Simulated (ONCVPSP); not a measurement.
# Transferability test, ONCV potential for thorium (Th)

| Quantity | Value |
| --- | --- |
| Element | thorium (Th) |
| Generator | ONCVPSP 4.0.1 |
| Type | optimised norm-conserving Vanderbilt (ONCV) |
| Functional | LDA (Perdew-Zunger) |
| Relativity | scalar-relativistic |
| Frozen core | [Xe] 4f14 5d10 |
| Valence charge | 12 |
| Reference configuration | 6s2 6p6 6d2 7s2 |
| Partial waves | 6s+7s: rc 2.35 bohr, ncon 3, nbas 6, qcut 3.8 1/bohr, 2 projectors; 6p: rc 2.05 bohr, ncon 3, nbas 6, qcut 4 1/bohr, 2 projectors, debl 2.2 Ha; 6d: rc 2.90 bohr, ncon 4, nbas 7, qcut 3.5 1/bohr, 3 projectors, debl 2.8 Ha; f scattering state at 0.17 Ha: rc 2.35 bohr, ncon 3, nbas 7, qcut 5.2 1/bohr, 3 projectors, debl 3.3 Ha |
| Local potential | polynomial inside 2.05 bohr (lpopt 5, dvloc0 4 Ha) |
| Core correction | Teter function, fcfact 2.25, rcfact 1.7 |

In the f channel the program set the typed energies aside and used -0.147, 3.153, 6.453 Ha.

Energies are relative to the spin-unpolarised reference configuration 6s2 6p6 6d2 7s2; without spin polarisation the order of configurations can differ from experiment.

```tsv
valence configuration	charge	ΔE all-electron (eV)	error AE − PS (meV)
6s2 6p6 6d2 7s1	+1	7.094	-4.8
6s2 6p6 6d2 7s0	+2	19.575	-22
6s2 6p6 6d1 7s0	+3	38.604	-34
6s2 6p6 6d2 7s1.5	+0.5	2.904	-1.5
```

The ONCVPSP run behind this needed 5.5 s on one thread (processor not recorded).
